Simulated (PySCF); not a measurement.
Species: mer-W(AsH3)3(CO)3, C3H9As3O3W (singlet state).
Geometry (PBE0-D3(BJ)/def2-SVP, Å), atoms numbered from 1 in this order:
```
atom  x, y, z in Å
W1    -0.3798   -0.0267   -0.0019
As2   -0.4354   -0.0051    2.5285
H3     0.8230    0.2383    3.3542
H4    -0.9021   -1.2241    3.3018
H5    -1.3004    1.0056    3.2575
As6   -0.3867   -0.0156   -2.5353
H7    -0.7574   -1.2669   -3.3089
H8     0.8548    0.3151   -3.3543
H9    -1.3151    0.9284   -3.2762
As10   2.2132    0.0857    0.0404
H11    2.9770    0.9513   -0.9472
H12    3.0462   -1.1651   -0.1650
H13    2.9515    0.5696    1.2788
C14   -2.3637   -0.1187   -0.0221
O15   -3.5197   -0.1702   -0.0330
C16   -0.4721    2.0129   -0.0104
O17   -0.5362    3.1637   -0.0141
C18   -0.2982   -2.0667   -0.0020
O19   -0.2618   -3.2181   -0.0063
```

Method: PySCF 2.14.0, PBE0-D3(BJ)/def2-SVP geometry optimisation, gas phase, def2 core potentials past Kr.

Which atoms are bound to W1, and at what distances?

6 atoms: C14 1.986 Å, C18 2.042 Å, C16 2.042 Å, As2 2.531 Å, As6 2.533 Å, As10 2.596 Å. The nearest atom not counted as bound is O15, at 3.14 Å.

List the angles at W1.

| angle | degrees | distance of the outer atoms (Å) |
| --- | --- | --- |
| C16–W1–C18 | 179.6 | 4.08 |
| As10–W1–C14 | 179.6 | 4.58 |
| As2–W1–As6 | 178.4 | 5.06 |
| As6–W1–As10 | 91.1 | 3.66 |
| As2–W1–C18 | 90.5 | 3.27 |
| As2–W1–As10 | 90.3 | 3.64 |
| As6–W1–C18 | 90.3 | 3.26 |
| As10–W1–C18 | 90.2 | 3.31 |
| As10–W1–C16 | 90.1 | 3.31 |
| C14–W1–C16 | 90.1 | 2.85 |
| As2–W1–C16 | 89.7 | 3.24 |
| C14–W1–C18 | 89.6 | 2.84 |
| As6–W1–C16 | 89.5 | 3.24 |
| As2–W1–C14 | 89.3 | 3.20 |
| As6–W1–C14 | 89.3 | 3.20 |

What is the shape at W1?

Octahedral: the three widest angles are 179.6°, 179.6° and 178.4°, the others run from 89.3° to 91.1°. The W–As distances aren't all alike: 2.531 to 2.596 Å. The W–C distances aren't all alike: 1.986 to 2.042 Å.

What are the other bond lengths?

C14–O15 1.157 Å; C16–O17, C18–O19 1.152 Å. (A selection.)

Give some angles away from the centre.

W1–C14–O15 179.9°, W1–C16–O17 179.4°.

What are the rotational constants (commonest isotopes, rigid rotor)?

A = 438.4, B = 345.3, C = 289.1 MHz: an asymmetric top.

Charge 0, singlet. Stationary, but not proved a minimum.

Timing: the PBE0-D3(BJ)/def2-SVP geometry optimisation behind this (19 atoms in its input) took 4.2 min (wall time) on 2 threads of AMD EPYC 9R45, with a peak memory of 2.2 GiB. The host was shared with other jobs, which can slow a run.
